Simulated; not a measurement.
The numbers below are computed, except where a source is named.
Species: the copper ion Cu+. Configuration: [Ar] 3d10.

Code: a radial shooting solver on a logarithmic mesh with Libxc functionals. Model: scalar-relativistic Kohn-Sham, LDA (Slater exchange, Perdew-Wang correlation), spin-unpolarised, spherical densities, finite nucleus; Fermi nuclear charge, rms radius 3.8823 fm.

Energy parts (hartree):
part                       energy
total                 -1651.94650
kinetic                1675.81303
electron-nucleus      -3971.61389
Hartree                 708.59072
exchange-correlation    -64.73635

Orbitals (lengths in bohr, moments of r in powers of bohr; r(90%) holds 90 % of the orbital's charge):
orbital,occ.,eigenvalue (hartree),<r^2>,r(90%)
1s,2,-324.9364,0.003667,0.0933
2s,2,-39.27822,0.06553,0.365
2p,6,-33.98872,0.05239,0.338
3s,2,-4.51411,0.5903,1.07
3p,6,-2.96743,0.6691,1.17
3d,10,-0.51474,1.417,1.83
4s,0,-0.44656,7.513,3.85
4p,0,-0.24355,13.18,5.17

The highest occupied level is 3d at -14.007 eV. For comparison, the ionisation energy in NIST's Atomic Spectra Database is 20.292 eV (measured). In exact Kohn-Sham theory the highest level is minus the ionisation energy, but local and semilocal functionals leave it too shallow, through self-interaction and a potential that decays too fast; potentials with the right tail come closer. Summed over all electrons, <r^2> = 19.81 bohr^2, which gives a Langevin (diamagnetic) susceptibility term of -15.7 x 10^-6 cm^3/mol. The density falls to 0.001 e/bohr^3 at r = 3.31 bohr. The electron density at the nucleus is 2.228e+04 e/bohr^3 (large components only).

The calculation behind this took 0.08 s of wall time on one thread of Arm Neoverse V2. The host was shared with other jobs, which can slow a run.
